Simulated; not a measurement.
B₂C₄. The state is a singlet with charge 0. Geometry r2SCAN-D4/def2-SVP; atoms count from 1.

```xyz
6

B    -0.6532   -0.0686    0.3040
B     3.1546    0.3468   -1.4985
C     1.8664    0.0864   -0.6667
C    -3.1387   -0.2301    1.2788
C    -1.9366   -0.1535    0.8101
C     0.7075    0.0190   -0.2278
```

The restricted singlet is unstable towards broken spin symmetry at other levels; at PBE0-D4/def2-TZVP this wasn't settled. The geometry of the singlet was relaxed on an unsound state (restricted singlet, unstable towards broken spin symmetry at other levels and untested here). The structure comes from a short search, and lower isomers may exist.

(1) Estimate the Mulliken populations from the PBE0/def2-TZVP orbitals of the program.

(2) And the Mayer bond orders between bonded heavy atoms (over 0.3)?

Results:

(1) 
| atom | charge (e) |
| --- | --- |
| B1 | -0.01 |
| B2 | 0.00 |
| C3 | 0.10 |
| C4 | -0.12 |
| C5 | 0.12 |
| C6 | -0.10 |
Mulliken values and Mayer orders depend strongly on the basis.

(2) B1–C5 1.72 (1.38 Å); B1–C6 1.23 (1.46 Å); B2–C3 0.86 (1.56 Å); C3–C6 2.54 (1.24 Å); C4–C5 1.88 (1.29 Å). Values over 0.3 also appear between atoms too far apart for a bond (B1–C4 0.42 at 2.67 Å); they arise where an orbital or an unpaired electron spreads over both atoms.
